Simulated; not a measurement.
The erbium ion Er41+, 27 electrons, occupied as [Ne] 3s2 3p5.5 3d9.5 (fractional occupations, a model configuration).

Method: Dirac Kohn-Sham, PBE, spin-unpolarised, spherical densities, point nucleus; open shells fill j = l - 1/2 first; computed with a radial shooting solver on a logarithmic mesh with Libxc functionals.

Energy parts (hartree):
total: -11960.5425
kinetic: 13294.4109
electron-nucleus: -27389.9382
Hartree: 2342.7031
exchange-correlation: -207.7183

Orbitals (lengths in bohr, moments of r in powers of bohr; r(max) is where P^2 peaks):
[
 {"orbital": "1s1/2", "occ.": "2", "eigenvalue (hartree)": "-2179.429", "<r^2>": "0.0005675", "r(max)": "0.01285", "<1/r>": "77.60"},
 {"orbital": "2s1/2", "occ.": "2", "eigenvalue (hartree)": "-424.9135", "<r^2>": "0.008721", "r(max)": "0.07329", "<1/r>": "18.71"},
 {"orbital": "2p1/2", "occ.": "2", "eigenvalue (hartree)": "-408.5350", "<r^2>": "0.006284", "r(max)": "0.05501", "<1/r>": "18.68"},
 {"orbital": "2p3/2", "occ.": "4", "eigenvalue (hartree)": "-374.6072", "<r^2>": "0.007487", "r(max)": "0.06121", "<1/r>": "16.20"},
 {"orbital": "3s1/2", "occ.": "2", "eigenvalue (hartree)": "-145.8686", "<r^2>": "0.05504", "r(max)": "0.2046", "<1/r>": "7.025"},
 {"orbital": "3p1/2", "occ.": "2", "eigenvalue (hartree)": "-138.8543", "<r^2>": "0.05055", "r(max)": "0.1920", "<1/r>": "6.943"},
 {"orbital": "3p3/2", "occ.": "3.5", "eigenvalue (hartree)": "-131.3027", "<r^2>": "0.05651", "r(max)": "0.2043", "<1/r>": "6.313"},
 {"orbital": "3d3/2", "occ.": "4", "eigenvalue (hartree)": "-119.6752", "<r^2>": "0.04364", "r(max)": "0.1603", "<1/r>": "6.192"},
 {"orbital": "3d5/2", "occ.": "5.5", "eigenvalue (hartree)": "-117.9851", "<r^2>": "0.04526", "r(max)": "0.1637", "<1/r>": "6.038"},
 {"orbital": "4s1/2", "occ.": "0", "eigenvalue (hartree)": "-71.95775", "<r^2>": "0.2114", "r(max)": "0.4309", "<1/r>": "3.472"},
 {"orbital": "4p1/2", "occ.": "0", "eigenvalue (hartree)": "-68.99851", "<r^2>": "0.2088", "r(max)": "0.4260", "<1/r>": "3.413"},
 {"orbital": "4p3/2", "occ.": "0", "eigenvalue (hartree)": "-66.42619", "<r^2>": "0.2255", "r(max)": "0.4447", "<1/r>": "3.198"},
 {"orbital": "4d3/2", "occ.": "0", "eigenvalue (hartree)": "-61.75379", "<r^2>": "0.2131", "r(max)": "0.4252", "<1/r>": "3.099"},
 {"orbital": "4d5/2", "occ.": "0", "eigenvalue (hartree)": "-61.17564", "<r^2>": "0.2177", "r(max)": "0.4304", "<1/r>": "3.048"},
 {"orbital": "4f5/2", "occ.": "0", "eigenvalue (hartree)": "-56.22700", "<r^2>": "0.1784", "r(max)": "0.3514", "<1/r>": "2.858"},
 {"orbital": "4f7/2", "occ.": "0", "eigenvalue (hartree)": "-56.05926", "<r^2>": "0.1801", "r(max)": "0.3534", "<1/r>": "2.840"}
]

The highest occupied level is 3d5/2 at -3210.5 eV. The density falls to 0.001 e/bohr^3 at r = 0.71 bohr.

Cost: the calculation behind this took 0.17 s on one thread (processor not recorded).
